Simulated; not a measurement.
```yaml
crystal:
  periodic: [false, false, false]
  atoms:
    - {symbol: N, position_ang: [-0.605540, 2.047775, 2.768363]}
    - {symbol: C, position_ang: [-1.032121, 1.378732, 1.902710]}
    - {symbol: C, position_ang: [-1.582488, 0.566582, 0.855719]}
    - {symbol: C, position_ang: [-2.988028, 0.508708, 0.714253]}
    - {symbol: C, position_ang: [-3.563099, -0.246022, -0.312631]}
    - {symbol: C, position_ang: [-2.739630, -0.950753, -1.204184]}
    - {symbol: C, position_ang: [-1.346447, -0.898261, -1.069312]}
    - {symbol: C, position_ang: [-0.738547, -0.147165, -0.044330]}
    - {symbol: C, position_ang: [0.739740, -0.114814, 0.093679]}
    - {symbol: C, position_ang: [1.352144, -0.433603, 1.321612]}
    - {symbol: C, position_ang: [2.745506, -0.421739, 1.464072]}
    - {symbol: C, position_ang: [3.564506, -0.085007, 0.375343]}
    - {symbol: C, position_ang: [2.984825, 0.238980, -0.855058]}
    - {symbol: C, position_ang: [1.579194, 0.226781, -1.006474]}
    - {symbol: C, position_ang: [1.023681, 0.596770, -2.276688]}
    - {symbol: N, position_ang: [0.592640, 0.900500, -3.325924]}
    - {symbol: H, position_ang: [-3.616410, 1.077075, 1.414463]}
    - {symbol: H, position_ang: [-4.657446, -0.284619, -0.416533]}
    - {symbol: H, position_ang: [-3.184198, -1.549334, -2.013156]}
    - {symbol: H, position_ang: [-0.710162, -1.461943, -1.766419]}
    - {symbol: H, position_ang: [0.719379, -0.710557, 2.176790]}
    - {symbol: H, position_ang: [3.193590, -0.680683, 2.434912]}
    - {symbol: H, position_ang: [4.658995, -0.074091, 0.484282]}
    - {symbol: H, position_ang: [3.609946, 0.516690, -1.715490]}
basis:
  gaussian: {orbitals: def2-TZVP}
magnetization: {spin_polarized: true, initial_magnetization: 2}
hamiltonian: {xc: pbe0, dispersion: d4}
scf: {omitted_lower_state_checks: [starts]}
output: {orbitals: {seedname: orbitals}}
```

```sh
$ dft run in.yaml --threads 4 --pin off --events-out ev --progress --plain --max-ram 6963MiB
```

Task: Does this run fit into the memory that it is given?

Result: No. It has 544 basis functions, and the program plans for 9 GiB where 7 GiB are given.

Cost: the PBE0-D4/def2-TZVP single point behind this (24 atoms in its input) lasted 7 s of wall time on 4 threads of Intel Xeon 6975P-C. The host was shared, so the time is rough. The program was a development build.
